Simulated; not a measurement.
Intended: cyclopropene (C3H4), singlet, geometry from GFN2-xTB, the program with HF/def2-SV(P).

The program was given this input:
Input:
```yaml
crystal:
  periodic: [false, false, false]
  atoms:
    - {symbol: C, position_ang: [-0.02398035, -0.00988421, 0.85291858]}
    - {symbol: C, position_ang: [0.01415246, -0.64253561, -0.50675464]}
    - {symbol: C, position_ang: [0.01392072, 0.65410679, -0.49173477]}
    - {symbol: H, position_ang: [0.86570208, -0.01692030, 1.47406113]}
    - {symbol: H, position_ang: [-0.94715748, -0.01665393, 1.42309451]}
    - {symbol: H, position_ang: [0.02873121, -1.56595013, -1.03014057]}
    - {symbol: H, position_ang: [0.02816727, 1.58940251, -0.99359004]}
basis:
  gaussian:
    orbitals_basis: def2-SV_P_.json
hamiltonian:
  xc: hf
```
The basis file holds def2-SV(P) in the JSON format of the Basis Set Exchange.

Output, abridged:

```
Error: YAML parse error: error: line 13 column 5: unknown field `orbitals_basis`, expected one of orbitals, fitting, final_grid, nuclear_model, ghost_atoms, point_charges, symmetry_tolerance_ang, pivot_positions_ang, initial_orbitals, maximum_overlap, occupation
  --> <input>:13:5
   |
11 | basis:
12 |   gaussian:
13 |     orbitals_basis: def2-SV_P_.json
   |     ^ unknown field `orbitals_basis`, expected one of orbitals, fitting, final_grid, nuclear_model, ghost_atoms, point_charges, symmetry_tolerance_ang, pivot_positions_ang, initial_orbitals, maximum_overlap, occupation
14 | hamiltonian:
15 |   xc: hf
   |
```

Problem. What went wrong, and how is it mended?

Solution. A key is misspelt. The program stops before any SCF cycle: `Error: YAML parse error: error: line 13 column 5: unknown field 'orbitals_basis', expected one of orbitals, fitting, final_grid, nuclear_model, ghost_atoms, point_charges, symmetry_tolerance_ang, pivot_positions_ang, initial_orbitals, maximum_overlap, occupati`. Mend: orbitals.
Input:
```diff
   gaussian:
-    orbitals_basis: def2-SV_P_.json
+    orbitals: def2-SV_P_.json
 hamiltonian:
```
The mended run converges to -115.72815 Eh.
